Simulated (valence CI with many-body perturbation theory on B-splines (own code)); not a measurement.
**Questions on Lv45+**

Computed by configuration interaction combined with many-body perturbation theory (CI+MBPT): three valence electrons over a frozen Dirac-Fock core [Xe] 4f14, radial functions for each j: 7 s, 7 p, 8 d, 6 f, 4 g, 1 h, with the one-electron correlation potential Σ1 (screened to all orders), the two-electron term Σ2, the three-electron term Σ3, Breit, model QED; selected single and double excitations, second order for the rest, scaled by the run's own slope (own B-spline code, finite nucleus).

No measured spectrum was set against this ion. As an estimate, large intervals hold to a few tenths of a per cent, small ones and those within an open d or f shell to about a per cent. The list stops below the first excitations out of the core. Only levels of the ground parity were solved; by the run's estimate the other parity begins above the list, which can be wrong where configurations are misplaced. The start configuration was taken from a lighter ion of the sequence.

Levels are named by their leading jj configuration (3d3/2^4 stands for four electrons in 3d with j = 3/2), which in mixed levels can hold well under half, so a name can repeat and another be missing.

Rates and lifetimes use the calculated energies. Strong lines usually hold to 10 to 20 %, long lifetimes can be off by a factor of two.

(1) What is the ground level?

(2) How well does LS coupling describe the low levels?

(3) What is the ionisation energy?

Results:

(1) (5d3/2^3) J=3/2, composition 43 % 5d3 2D + 39 % 5d3 4F + 13 % 5d3 2P, g = 0.761.

(2) Among the lowest 16 levels the leading LS term, summed over configurations, holds 59 % on average. For single configurations the figures are 58 % in LS and 100 % in jj coupling. Terms mix most in the J = 3/2 level at 397500 cm⁻¹, where the leading one holds 38 %.

(3) 1795.5 eV.

Run time: the run behind this took 46 s (wall time) on one thread of Arm Neoverse V2. The host was shared with other jobs.
